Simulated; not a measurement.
Species: Og. Configuration: [Rn] 5f14 6d10 7s1.75 7p6 7d0.25 (fractional occupations, a model configuration).

Method: scalar-relativistic Kohn-Sham, LDA (Slater exchange, Perdew-Wang correlation), spin-polarised, spherical densities, point nucleus; open shells are filled with parallel spins first (spin-orbit coupling, left out, can overturn this in heavy ions); computed with a radial shooting solver on a logarithmic mesh with Libxc functionals.

Energy parts (hartree):
total: -54464.9632
kinetic: 79084.4744
electron-nucleus: -151652.9780
Hartree: 18838.0083
exchange-correlation: -734.4679

Orbitals (lengths in bohr, moments of r in powers of bohr; <r^-3> diverges for s and p1/2):
orbital  occ.  eigenvalue (hartree)      <r^-3>      <r^4>
1s up       1             -8301.146           -  4.160e-08
1s down     1             -8301.146           -  4.160e-08
2s up       1             -1741.283           -  4.855e-06
2s down     1             -1741.283           -  4.855e-06
2p up       3             -1231.702      151500  7.060e-06
2p down     3             -1231.701      151500  7.060e-06
3s up       1             -472.6378           -  0.0001776
3s down     1             -472.6376           -  0.0001776
3p up       3             -338.1982       40880  0.0003038
3p down     3             -338.1980       40880  0.0003038
3d up       5             -269.6816        3265  0.0002507
3d down     5             -269.6814        3265  0.0002507
4s up       1             -139.2598           -   0.003309
4s down     1             -139.2595           -   0.003309
4p up       3             -96.06576       12150   0.006041
4p down     3             -96.06547       12150   0.006041
4d up       5             -70.08932       921.3   0.007390
4d down     5             -70.08902       921.3   0.007390
4f up       7             -47.06776       216.1   0.006486
4f down     7             -47.06747       216.1   0.006486
5s up       1             -38.69629           -    0.04577
5s down     1             -38.69588           -    0.04577
5p up       3             -24.12670        3635    0.09197
5p down     3             -24.12620        3635    0.09197
5d up       5             -14.45094       248.1     0.1521
5d down     5             -14.45033       248.1     0.1521
5f up       7              -5.76438       45.69     0.2947
5f down     7              -5.76366       45.69     0.2946
6s up       1              -8.42312           -     0.6814
6s down     1              -8.42213           -     0.6811
6p up       3              -4.19925       846.5      1.754
6p down     3              -4.19741       847.0      1.752
6d up       5              -1.40924       41.58      5.562
6d down     5              -1.40551       41.64      5.555
6f up       0              -0.00326  0.00008631     942900
6f down     0              -0.00236  0.00007785    1119000
7s up       1              -1.13703           -      17.40
7s down  0.75              -1.13169           -      17.46
7p up       3              -0.32880       99.65      98.50
7p down     3              -0.32576       98.78      99.72
7d up    0.25              -0.01056     0.03251     303000
7d down     0              -0.00927     0.03200     337900

The highest occupied level is 7d up at -0.287 eV. Summed over all electrons, <r^2> = 207.3 bohr^2, which gives a Langevin (diamagnetic) susceptibility term of -164 x 10^-6 cm^3/mol. Spin moment in Bohr magnetons: 0.5. The density falls to 0.001 e/bohr^3 at r = 4.71 bohr.

Time and hardware: the calculation behind this took 0.72 s (wall time) on one thread (processor not recorded).
